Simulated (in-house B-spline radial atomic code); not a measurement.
BP86 excitations of Rf4+

Method: BP86. Computed with a B-spline radial code for spherical atoms: linear response of the closed shell [Rn] 5f14 with the functional's adiabatic kernel; scalar-relativistic (spin-free one-electron X2C), finite nucleus, no spin-orbit coupling, no double excitations, S, P, D and F terms only; shells from n = 4 respond. Only terms of natural parity with L up to 3 were computed.

Spin-orbit coupling is strong here, so these LS terms don't match observed levels.

Command:
```bash
python run_td.py task.json out
```
Settings (radii: box in bohr, nucleus in fm):
```
Z                        104
electrons                100
configuration            [Rn] 5f14
hamiltonian              x2c
method                   b88,p86
box_radius               19.1
rms_radius               5.95324
intervals                70
```

Time taken, with all properties: 11 s on 1 thread of Arm Neoverse N1, with other jobs on the host.

The lowest states, in the order of their Tamm-Dancoff energies; the method's threshold (minus the highest occupied level) is 56.02 eV. Labels give the largest channel, * marks a mixed state, and oscillator strengths are full-response dipole values. Semilocal kernels can invert the small singlet-triplet splittings of Rydberg terms. Energies in eV:

```
     state  full response  Tamm-Dancoff  oscillator strength
5f → 6d 3P         19.513        19.559                    -
5f → 6d 3F              ?             ?                    -
5f → 7s 3F              ?             ?                    -
```

Q: Where does 5f → 7s 3F lie?

A: At 20.372 eV in full response, 20.377 eV in Tamm-Dancoff.

Q: Where does 5f → 6d 3F lie?

A: At 19.854 eV in full response, 19.877 eV in Tamm-Dancoff.

Q: What polarisabilities and dispersion coefficient does the method give?

A: Dipole 4.498 bohr³, quadrupole 7.337 bohr⁵, C6 28.76 hartree·bohr⁶ for two such species.
